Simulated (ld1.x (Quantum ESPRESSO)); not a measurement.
**Transferability test, PAW potential for Pu**

ld1.x (Quantum ESPRESSO) 7.5 input, shortened:

```
&input
   title='Pu', zed=94., rel=1, dft='PZ', iswitch=3,
   config='[Rn] 5f5 6d0 7s0 7p0'
 /
 &inputp
   pseudotype=3, lpaw=.true., tm=.true., lloc=-2, rcloc=2.55,
   nlcc=.true., new_core_ps=.true., rcore=0.80,
   which_augfun='PSQ', rmatch_augfun=1.40
 /
8
6S  1  0   2.00   0.00  2.50  2.65  0.0
7S  2  0   0.00   0.00  2.50  2.65  0.0
6P  2  1   6.00   0.00  2.50  3.05  0.0
7P  3  1   0.00   0.00  2.50  3.05  0.0
6D  3  2   0.00   0.00  2.85  3.95  0.0
6D  3  2   0.00   0.20  2.85  3.95  0.0
5F  4  3   5.00   0.00  1.30  1.55  0.0
5F  4  3   0.00  -1.45  1.30  1.55  0.0
 &test
   configts(1)='5f5 6s2 6p6 6d0 7s0 7p0'
 /
```

Energies are relative to the spin-unpolarised reference configuration 5f5 6s2 6p6 6d0 7s0 7p0; without spin polarisation the order of configurations can differ from experiment. Not all tests gave a result: test run stopped at test 5 of 9 (negative rho).

```tsv
valence configuration	charge	ΔE all-electron (eV)	error AE − PS (meV)
5f6 6s2 6p6 6d0 7s2 7p0	0	-40.461	-49
5f6 6s2 6p6 6d0 7s1 7p0	+1	-33.885	-50
5f6 6s2 6p6 6d0 7s0 7p0	+2	-21.903	-55
5f5 6s2 6p6 6d0 7s2 7p0	+1	-33.127	+12
```

Levels in the configuration 5f5 6s2 6p6 6d0 7s2 7p0:

| level | all-electron (eV) | pseudo (eV) |
| --- | --- | --- |
| 5f | -12.926 | -12.916 |
| 6s | -59.952 | -59.946 |
| 6p | -32.425 | -32.419 |
| 7s | -10.483 | -10.478 |

Run time: the calculation behind this took 2.5 s on one thread (processor not recorded).
